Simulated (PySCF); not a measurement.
# Ra⁸⁰⁺: ionisation energy

Ra⁸⁰⁺ [He] 2s2 2p4 (3P) → Ra⁸¹⁺ [He] 2s2 2p3 (4S), as a difference of total energies. Calculation: PySCF 2.14, in an even-tempered Gaussian basis (18 s from 63 bohr⁻², ratio 2.2; 13 p from 82 bohr⁻², ratio 2.2; 5 d from 320 bohr⁻², ratio 2.4; 5 f from 470 bohr⁻², ratio 2.4; 4 g from 710 bohr⁻², ratio 2.4); the spin-free X2C one-electron Hamiltonian (Gaussian nucleus). Correlated levels: nothing frozen; virtual orbitals above 40 to 60 times the deepest correlated orbital energy dropped. The calculations carry no spin-orbit coupling.

```csv
method,ionisation energy (eV)
UHF,24668.1
LDA,24656.6
PBE,24672.0
PBE0,24671.5
r2SCAN,24676.0
TPSSh,24677.1
TPSS,24677.9
MP2 (all electrons),24670.1
SCS-MP2 (all electrons),24670.2
```

Spin-orbit coupling is strong in these open shells (close to jj coupling). The scalar numbers leave it out and a first-order estimate fails, so it can dominate the gap to the real levels.

For this ion Breit and QED terms and the two-electron picture change, all absent here, outweigh the differences among the correlated methods.

For comparison: 23750 ± 150 eV (theoretical estimate listed by NIST; NIST Atomic Spectra Database, ionization energies).
